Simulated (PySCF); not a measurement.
UHF on Rn (radon, neutral)

Configuration: [Rn], closed-shell 1S. Calculation: PySCF 2.14, in cc-pVTZ-PP with ECP60MDF; scalar relativity through the core potential.

```json
{"Total energy": "-287.542779 hartree", "One-electron energy": "-499.6295 hartree", "Hartree (Coulomb) energy": "231.5945 hartree", "Exchange energy": "-19.5078 hartree", "⟨S²⟩": "0.0000", "⟨L²⟩": "0.000", "Sum of ⟨r⟩": "36.49 bohr", "Sum of ⟨r²⟩": "69.95 bohr²", "Time after the integrals": "0.14 s of wall time on 1 thread of Neoverse-V1 (shared host)"}
```

```json
{"shell": "5s", "electrons": "2", "mean orbital energy (hartree)": "-8.32623", "rms radius, mean of both spins (bohr)": "0.829"}
{"shell": "5p", "electrons": "6", "mean orbital energy (hartree)": "-5.53719", "rms radius, mean of both spins (bohr)": "0.933"}
{"shell": "5d", "electrons": "10", "mean orbital energy (hartree)": "-2.08748", "rms radius, mean of both spins (bohr)": "1.15"}
{"shell": "6s", "electrons": "2", "mean orbital energy (hartree)": "-1.07064", "rms radius, mean of both spins (bohr)": "2.04"}
{"shell": "6p", "electrons": "6", "mean orbital energy (hartree)": "-0.42741", "rms radius, mean of both spins (bohr)": "2.64"}
```

Energies and moments cover only the electrons outside the core potential. Spin-orbit coupling, which splits the p, d and f shells strongly at this Z, is absent.
